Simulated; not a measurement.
Dispersion coefficients C6 (hartree bohr^6) between ground-configuration atoms and ions, from the Casimir-Polder integral (3/pi) of alpha_A(iw) alpha_B(iw). Calculated with a radial shooting solver on a logarithmic mesh with Libxc functionals: non-relativistic Kohn-Sham, PBE, spin-unpolarised, spherical densities, point nucleus. Response by self-consistent Sternheimer equations with the Hartree and adiabatic LDA kernel. For heavy and open-shell atoms this level of theory can miss by tens of per cent.

\begin{tabular}{lrrrrrrrr}
C6 & La+ & Er+ & Li+ & Bh & Co & Ra+ & Pt3+ & Kr+ \\ \hline
La+ & 356.9 &  &  &  &  &  &  &  \\
Er+ & 479.5 & 704.4 &  &  &  &  &  &  \\
Li+ & 3.996 & 4.392 & 0.08671 &  &  &  &  &  \\
Bh & 711.4 & 1011 & 6.811 & 1474 &  &  &  &  \\
Co & 391.9 & 550.5 & 3.726 & 809.0 & 446.1 &  &  &  \\
Ra+ & 778.2 & 1169 & 6.721 & 1659 & 897.5 & 1966 &  &  \\
Pt3+ & 93.45 & 107.1 & 1.642 & 165.9 & 91.68 & 166.5 & 33.62 &  \\
Kr+ & 147.1 & 176.5 & 2.074 & 272.4 & 151.6 & 278.2 & 46.10 & 68.52 \\
\end{tabular}

Static polarisabilities (bohr^3): La+ ([Xe] 5d2) 44.83, Er+ ([Xe] 4f12 6s1) 83.36, Li+ ([He]) 0.2085, Bh ([Rn] 5f14 6d5 7s2) 105.1, Co ([Ar] 3d7 4s2) 52.82, Ra+ ([Rn] 7s1) 160.1, Pt3+ ([Xe] 4f14 5d7) 5.889, Kr+ ([Ar] 3d10 4s2 4p5) 11.06. The combination rule 2 Ca Cb / ((alpha_b/alpha_a) Ca + (alpha_a/alpha_b) Cb) gives 1165 for Ra+-Er+, against 1169 from the integral.

Run times: 8 timed runs behind this took 0.04 to 1.1 s of wall time each (median 0.6 s), on one thread (processor not recorded).
